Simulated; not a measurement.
## Ligand exchange: BBr3 + ZnHBr → BHBr2 + ZnBr2

Gas-phase species: BBr3 (boron tribromide) `BrB(Br)Br`, singlet; ZnHBr `[ZnH][Br]`, singlet; BHBr2 `BrBBr`, singlet; ZnBr2 `[Br][Zn][Br]`, singlet. The partners trade Br for H: B–Br and Zn–H bonds give way to B–H and Zn–Br.

Shapes, held fixed at every level: PBE0-D4/def2-TZVP. Programs: an electronic-structure code. Electronic energies: no zero-point or thermal term.

Estimate ΔE of this reaction.

wB97X-V/def2-TZVPP gives ΔE = -74.9 kJ/mol; the levels span -115.5 to -48.5. The median of the levels is -70.8. No measured value is set beside it here. Relativity is left out for Br, Zn. wB97X-V/def2-TZVPP lies outside the range of the other correlated levels here, so it shouldn't be taken on trust. Core time is wall time times threads, on shared x86 and Arm servers, and rough.

```json
{"level": "HF/def2-TZVPP", "kind": "Hartree–Fock", "ΔE (kJ/mol)": "-115.5", "core time (sum over the molecules)": "–"}
{"level": "SPW92/def2-TZVPP", "kind": "LDA", "ΔE (kJ/mol)": "-48.5", "core time (sum over the molecules)": "11 s"}
{"level": "r2SCAN-D4/def2-TZVPP", "kind": "meta-GGA", "ΔE (kJ/mol)": "-67.1", "core time (sum over the molecules)": "41 s"}
{"level": "B3LYP-D4/def2-TZVPP", "kind": "global hybrid", "ΔE (kJ/mol)": "-70.8", "core time (sum over the molecules)": "47 s"}
{"level": "PBE0-D4/def2-TZVPP", "kind": "global hybrid", "ΔE (kJ/mol)": "-69.4", "core time (sum over the molecules)": "34 s"}
{"level": "wB97M-V/def2-TZVPP", "kind": "range-separated hybrid", "ΔE (kJ/mol)": "-71.1", "core time (sum over the molecules)": "1.9 min"}
{"level": "wB97X-V/def2-TZVPP", "kind": "range-separated hybrid", "ΔE (kJ/mol)": "-74.9", "core time (sum over the molecules)": "74 s"}
```

Run times: 31 timed runs behind this (inputs of 3 to 4 atoms) took 0.5 to 54 s of wall time each (median 4.5 s), on 2 to 4 threads of Arm Neoverse V1 (where recorded), plus one NVIDIA H100 GPU for one of the runs. Of these: PBE0-D4/def2-TZVPP single point (4 runs), 1.1 to 3.3 s each on 2 to 4 threads; PBE0-D4/def2-TZVP vibrational analysis (3 runs), 22 to 54 s each on 2 to 4 threads. Each time covers all that its run computed. Some hosts and some GPUs were shared, and the program was a development build.
